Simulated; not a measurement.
Excited configurations of Hs9+: one electron is placed in a higher orbital outside [Rn] 5f12. The ground configuration is [Rn] 5f13. All-electron calculation, Dirac Kohn-Sham, PBE, spin-unpolarised, spherical densities, point nucleus; open shells are shared between the two j in proportion to 2j + 1. Program: a radial shooting solver on a logarithmic mesh with Libxc functionals. Excitation = E - E(ground); binding = E(ion) - E, where the ion is the core of charge +10; n* = 10/sqrt(2 binding) in atomic units. These energies are relativistic, and a one-electron ion of charge +10 with no core already has n* below n in this formula (Dirac formula, point nucleus, mean over j: 6d 5.999, 6f 6.000, 7s 6.998, 7p 6.999, 7d 6.999, 7f 7.000). The quantum defect is therefore taken as that value minus n*, so that it holds no relativistic shift of the bare ion. Eigenvalue and <r> are those of j = l + 1/2.

| outer orbital | excitation (eV) | binding (eV) | n* | quantum defect | eigenvalue (eV) | <r> (bohr) |
|---|---|---|---|---|---|---|
| 6d | 58.964 | 124.56 | 3.305 | 2.694 | -115.25 | 1.500 |
| 6f | 103.77 | 79.757 | 4.130 | 1.869 | -73.929 | 2.036 |
| 7s | 72.004 | 111.52 | 3.493 | 3.505 | -105.71 | 1.908 |
| 7p | 91.880 | 91.647 | 3.853 | 3.145 | -83.053 | 2.312 |
| 7d | 113.38 | 70.148 | 4.404 | 2.595 | -65.866 | 2.744 |
| 7f | 132.38 | 51.152 | 5.157 | 1.842 | -48.332 | 3.495 |

The Delta-SCF ionisation energy is 183.53 eV (NIST Atomic Spectra Database: 174 eV, theoretical). Self-interaction in the functional shifts the binding energies and quantum defects, so they are the method's values and not measured ones. Spin polarisation and multiplet splitting are left out, so open shells lie too high by an amount that depends on their filling. Sharing an open shell by 2j + 1 raises it above the true ground level by a part of the spin-orbit splitting, which enters the differences from NIST.

Beside tabulated values, note that spin-unpolarised runs miss the spin-polarisation part of the exchange energy of open shells.

Timing: 8 timed runs behind this needed 0.16 to 0.2 s of wall time each (median 0.17 s), on one thread (processor not recorded).
